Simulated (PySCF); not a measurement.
The aim was a calculation of C4H5N, triplet, at a GFN2-xTB geometry (a higher spin typed on purpose: for a closed-shell molecule this is an excited state) with M06/3-21G in PySCF.

PySCF was given this input:
```python
from pyscf import gto, scf, dft

mol = gto.M(
    atom='''
C 
C  1 1.352258
C  2 1.429880 1 108.439990
N  3 1.418538 2 109.704098 1 7.914986
C  4 1.427909 3 104.079739 2 -15.426062
H  1 1.071076 2 129.004316 3 -179.589723
H  2 1.073416 1 127.902414 6 -0.474830
H  3 1.073724 4 121.081847 5 151.775620
H  4 1.015557 3 116.287331 8 22.357568
H  5 1.083823 4 119.279809 9 2.340053
''',
    basis='3-21g',
    charge=0,
    spin=2,
    verbose=4,
)

mf = dft.UKS(mol)
mf.xc = 'm06'
mf.kernel
print('E =', mf.e_tot)
```

It wrote (shortened):

```
PySCF version 2.14.0

[INPUT] verbose = 4
[INPUT] num. atoms = 10
[INPUT] num. electrons = 36
[INPUT] charge = 0
[INPUT] spin (= nelec alpha-beta = 2S) = 2
[INPUT] symmetry False subgroup None
[INPUT] Mole.unit = angstrom
[INPUT] Symbol           X                Y                Z      unit          X                Y                Z       unit  Magmom
[INPUT]  1 C      0.000000000000   0.000000000000   0.000000000000 AA    0.000000000000   0.000000000000   0.000000000000 Bohr   0.0
[INPUT]  2 C      1.352258000000   0.000000000000   0.000000000000 AA    2.555397269752   0.000000000000   0.000000000000 Bohr   0.0
[INPUT]  3 C      1.804545108450   0.000000000000   1.356463484923 AA    3.410096034394   0.000000000000   2.563344484478 Bohr   0.0
[INPUT]  4 N      0.700990949647  -0.183900083632   2.228586776250 AA    1.324680910632  -0.347520792350   4.211418651939 Bohr   0.0
[INPUT]  5 C     -0.437927055897   0.073975274833   1.406826355917 AA   -0.827562198182   0.139793009423   2.658516517503 Bohr   0.0
[INPUT]  6 H     -0.674112667294  -0.005960013123  -0.832310271361 AA   -1.273888318285  -0.011262792501  -1.572838463535 Bohr   0.0
[INPUT]  7 H      2.011677248431  -0.013083772166  -0.846886638672 AA    3.801519050553  -0.024724746070  -1.600383805644 Bohr   0.0
[INPUT]  8 H      2.760292690701   0.315258799489   1.730684912077 AA    5.216197209064   0.595752789394   3.270520491743 Bohr   0.0
[INPUT]  9 H      0.740136886125   0.311648430410   3.114168667514 AA    1.398656009465   0.588930180626   5.884925887304 Bohr   0.0
[INPUT] 10 H     -1.175000166783   0.797881643452   1.734477228052 AA   -2.220428511538   1.507777785941   3.277686930313 Bohr   0.0

nuclear repulsion = 158.099303383755
number of shells = 35
number of NR pGTOs = 90
number of NR cGTOs = 55
basis = 3-21g
ecp = {}
E = 0
```

**Question.** Find the mistake and give the fix.

**Answer.** mf.kernel was named but not called. No SCF is run; the script ends without an error and prints an energy of 0. Mend: mf.kernel().
```diff
 mf.xc = 'm06'
-mf.kernel
-print('E =', mf.e_tot)
+mf.kernel()
```
The mended run converges to -208.77097 Eh.
